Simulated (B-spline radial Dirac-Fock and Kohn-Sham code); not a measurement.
Level of theory: Dirac-Fock energy differences between relaxed states, corrected for Breit and QED terms; a radial finite-basis atomic code. Free neutral atoms.

Task: Order these X-ray lines by photon energy, lowest first.
A. Np Lη
B. Bk Lβ15
C. Au Lβ15
D. Fr Lγ3
E. Tm Lγ5
F. As Kα1

Result: E (9142.1 eV), F (10542.4 eV), C (11563.1 eV), A (15852.3 eV), D (17799.0 eV), B (18475.0 eV).

Values without a named source are computed, but for edge energies of neutral atoms, which are taken from tables.
